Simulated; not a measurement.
All-electron atom: Hg27+ in [Kr] 4d9 4f7 5p1 (not the ground configuration).

All-electron calculation, Dirac Kohn-Sham, PBE, spin-unpolarised, spherical densities, finite nucleus; open shells fill j = l - 1/2 first; Fermi nuclear charge, rms radius 5.4648 fm. Program: a radial shooting solver on a logarithmic mesh with Libxc functionals.

Energy parts (hartree):
part                       energy
total                 -19303.9826
kinetic                22309.0189
electron-nucleus      -46947.6413
Hartree                 5672.4576
exchange-correlation    -337.8179

Orbitals (lengths in bohr, moments of r in powers of bohr; <r^-3> diverges for s and p1/2):
orbital  occ.  eigenvalue (hartree)  <r^-3>      <r^2>
1s1/2       2             -3082.897       -  0.0003810
2s1/2       2             -572.9985       -   0.005741
2p1/2       2             -551.2610       -   0.004054
2p3/2       4             -479.6867   21440   0.005239
3s1/2       2             -160.7163       -    0.03708
3p1/2       2             -150.9244       -    0.03375
3p3/2       4             -134.9868    5042    0.04003
3d3/2       4             -118.7662   881.1    0.03061
3d5/2       6             -115.3485   727.3    0.03232
4s1/2       2             -58.60650       -     0.1680
4p1/2       2             -54.36062       -     0.1687
4p3/2       4             -50.11260    1365     0.1943
4d3/2       4             -43.15938   224.0     0.1938
4d5/2       5             -42.31536   182.3     0.2016
4f5/2       6             -33.48596   43.93     0.1872
4f7/2       1             -33.27037   42.03     0.1904
5p1/2       1             -27.08775       -     0.6209
5p3/2       0             -25.67291   464.6     0.6905

The highest occupied level is 5p1/2 at -737.10 eV. The electron density at the nucleus is 2.322e+06 e/bohr^3. The density falls to 0.001 e/bohr^3 at r = 1.47 bohr. Summed over all electrons, <r^2> = 5.827 bohr^2, which gives a Langevin (diamagnetic) susceptibility term of -4.62 x 10^-6 cm^3/mol.

Run time: the calculation behind this took 0.17 s on one thread (processor not recorded).
